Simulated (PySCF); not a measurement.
**Ionisation energy of Rn⁺ by level of theory**

Rn⁺ [Xe] 4f14 5d10 6s2 6p5 (2P) → Rn²⁺ [Xe] 4f14 5d10 6s2 6p4 (3P), as a difference of total energies. Computed with PySCF 2.14 in aug-cc-pVTZ-PP with one added diffuse shell each of d, f type with ECP60MDF (6s5p5d3f, 67 functions), with scalar relativity through the core potential. Correlated levels: valence: 5s2 5p6 5d10 frozen. The calculations carry no spin-orbit coupling.

```
           method  ionisation energy (eV)
              UHF                  18.848
    MP2 (valence)                  19.536
SCS-MP2 (valence)                  19.540
   CCSD (valence)                  19.571
CCSD(T) (valence)                  19.601
```

**Question.** How much does correlation contribute at CCSD(T) (valence)?

**Answer.** 19.601 − (18.848) = 0.753 eV, measured against UHF.

Spin-orbit coupling is strong in these open shells (close to jj coupling). The scalar numbers leave it out and a first-order estimate fails, so it can dominate the gap to the real levels.

Errors of the correlated levels include the incompleteness of this basis and the frozen core.

For comparison: 18.99 ± 0.06 eV (theoretical estimate listed by NIST; NIST Atomic Spectra Database, ionization energies).
